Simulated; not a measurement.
Q: Pa, 91 electrons, occupied as [Rn] 5f2 6d1 7s2. Calculated with a radial shooting solver on a logarithmic mesh with Libxc functionals: Dirac Kohn-Sham, PBE, spin-unpolarised, spherical densities, point nucleus; open shells fill j = l - 1/2 first.

Spin-orbit splittings of the eigenvalues, e(l+1/2) - e(l-1/2), with zeta = 2 splitting/(2l+1) and mean radii in bohr:

shell  occ.  splitting (eV)  zeta (eV)  <r> j=l-1/2  <r> j=l+1/2
2p        6            3628       2418      0.04660      0.05670
3p        6           833.4      555.6       0.1406       0.1588
3d       10           170.0      67.98       0.1370       0.1424
4p        6           216.0      144.0       0.3242       0.3605
4d       10           39.82      15.93       0.3579       0.3688
4f       14           10.26      2.933       0.3597       0.3651
5p        6           50.22      33.48       0.7118       0.7910
5d       10               ?          ?       0.8917       0.9202
5f        2          0.6885     0.1967        1.605        1.678
6p        6           8.119      5.413        1.699        1.940
6d        1          0.4517     0.1807        3.250        3.474

Estimate the 5d splitting.

A: 7.399 eV (zeta = 2.960 eV).

The run behind this took 0.26 s on one thread (processor not recorded).
